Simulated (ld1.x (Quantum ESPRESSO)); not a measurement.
# Pseudopotential generation for La (Z = 57): PAW, PBE, scalar-relativistic.

ld1.x (Quantum ESPRESSO) 7.5 was run on this input:

```
&input
   title='La', zed=57., rel=1, dft='PBE', iswitch=3,
   config='[Xe] 4f0 5d1 6s1.5 6p0',
   nld=4, rlderiv=3.35, eminld=-5.0, emaxld=5.0, deld=0.02
 /
 &inputp
   pseudotype=3, lpaw=.true., tm=.true., lloc=-1, rcloc=2.05,
   nlcc=.true., new_core_ps=.true.,
   which_augfun='GAUSS', rmatch_augfun=1.60,
   file_pseudopw='La.UPF', file_wfcaegen='ae.wfc', file_wfcncgen='nc.wfc', file_beta='beta', file_chi='chi', file_wfcusgen='us.wfc'
 /
8
5S  1  0   2.00   0.00  2.00  2.40  0.0
6S  2  0   1.50   0.00  2.00  2.40  0.0
5P  2  1   6.00   0.00  2.75  3.10  0.0
6P  3  1   0.00   0.00  2.75  3.10  0.0
5D  3  2   1.00   0.00  1.85  2.55  0.0
5D  3  2   0.00  -0.05  1.85  2.55  0.0
4F  4  3   0.00   0.00  1.95  2.15  0.0
4F  4  3   0.00   0.40  1.95  2.15  0.0
 &test
   configts(1)='4f0 5s2 5p6 5d1 6s1.5 6p0'
 /
```

Command:

```bash
ld1.x < La.in > La.out
```

Resulting log (shortened: banner, matrices, multipoles, cross overlaps and the repeated all-electron block are left out):

```
[... start of the log left out ...]
     s(5P/5P) =  1.000000  <r> =   1.8022  <r2> =    3.6775  r(max) =   1.5792
     s(4D/4D) =  1.000000  <r> =   0.7675  <r2> =    0.6830  r(max) =   0.6750
     s(4F/4F) =  1.000000  <r> =   1.1755  <r2> =    1.8474  r(max) =   0.7460
     s(5D/5D) =  1.000000  <r> =   2.8738  <r2> =    9.8081  r(max) =   2.1857
     s(6S/6S) =  1.000000  <r> =   4.2237  <r2> =   20.0604  r(max) =   3.6949
     s(6P/6P) =  1.000000  <r> =   5.4231  <r2> =   33.1911  r(max) =   4.6854

     ------------------------ End of All-electron run ------------------------

     --------------------- Generating PAW atomic setup --------------------

      Generating local potential from pseudized AE potential:
      Matching radius rcloc =   2.0500

      Local pseudo, rcloc= 2.028 Estimated cut-off energy=     6.00 Ry

      Computing core charge for nlcc:

       r > 1.14 : true rho core
      Core charge pseudized with two Bessel functions
      Integrated core pseudo-charge :  21.02
      Wfc-us  5S rcutus= 2.416  Estimated cut-off energy=     9.42 Ry
      Wfc-us  6S rcutus= 2.416  Estimated cut-off energy=    18.83 Ry
      Wfc-us  5P rcutus= 3.102  Estimated cut-off energy=     9.06 Ry
      Wfc-us  6P rcutus= 3.102  Estimated cut-off energy=    16.96 Ry
      Wfc-us  5D rcutus= 2.539  Estimated cut-off energy=    17.48 Ry
      Wfc-us  5D rcutus= 2.539  Estimated cut-off energy=    18.39 Ry
      Wfc-us  4F rcutus= 2.132  Estimated cut-off energy=    35.24 Ry
           3        1254        1253   100.17801287286858

 %%%%%%%%%%%%%%%%%%%%%%%%%%%%%%%%%%%%%%%%%%%%%%%%%%%%%%%%%%%%%%%%%%%%%%%%%%%%%%
     Error in routine compute_chi (1):
     n is too large
 %%%%%%%%%%%%%%%%%%%%%%%%%%%%%%%%%%%%%%%%%%%%%%%%%%%%%%%%%%%%%%%%%%%%%%%%%%%%%%

     stopping ...
```

The run stopped because near the origin the numerical χ = (ε − T − V_loc)φ did not join its small-r series within 0.05 bohr.

The run took about 0.14 s on one core of a shared server CPU.
